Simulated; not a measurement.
Neutral uranium, configuration [Rn] 5f0.5 6d3 7p2.5 (fractional occupations, a model configuration). Calculated with a radial shooting solver on a logarithmic mesh with Libxc functionals: scalar-relativistic Kohn-Sham, SCAN, spin-polarised, spherical densities, finite nucleus; open shells are filled with parallel spins first (spin-orbit coupling, left out, can overturn this in heavy ions); meta-GGA in the generalised Kohn-Sham scheme; Fermi nuclear charge, rms radius 5.8571 fm.

Radial electron density D(r) = 4 pi r^2 rho(r):

```
   r/bohr * D(r) (the largest magnitude, 181, reaches the edge; | marks zero)
 0.001997 |               *
 0.002362 |                  *
 0.002772 |                     *
 0.003253 |                        *
 0.003848 |                            *
 0.004516 |                                *
 0.005299 |                                   *
 0.006268 |                                     *
 0.007356 |                                       *
 0.008633 |                                       *
  0.01013 |                                       *
  0.01198 |                                     *
  0.01406 |                                    *
   0.0165 |                                   *
  0.01952 |                                   *
  0.02291 |                                      *
  0.02688 |                                           *
   0.0318 |                                                *
  0.03732 |                                                     *
   0.0438 |                                                      *
  0.05139 |                                                   *
   0.0608 |                                              *
  0.07135 |                                           *
  0.08372 |                                            *
  0.09904 |                                                 *
   0.1162 |                                                    *
   0.1364 |                                                 *
   0.1613 |                                        *
   0.1893 |                                 *
   0.2222 |                                *
   0.2607 |                                    *
   0.3084 |                                     *
    0.362 |                               *
   0.4248 |                     *
   0.5025 |              *
   0.5897 |            *
    0.692 |           *
   0.8186 |        *
   0.9606 |      *
    1.127 |    *
    1.323 |   *
    1.565 |  *
    1.836 | *
    2.155 |*
    2.549 |*
    2.992 |*
    3.511 *
    4.153 *
    4.873 *
    5.719 *
    6.711 *
    7.939 *
    9.316 *
    10.93 *
    12.93 *
```

D(r) has 4 maxima, at r = 0.00856, 0.0424, 0.118, 0.292 bohr, and minima at 0.0173, 0.0749, 0.208 bohr, inside which lie 1.84, 10.86, 30.06 electrons.

Cost: the calculation behind this took 0.36 s of wall time on one thread (processor not recorded).
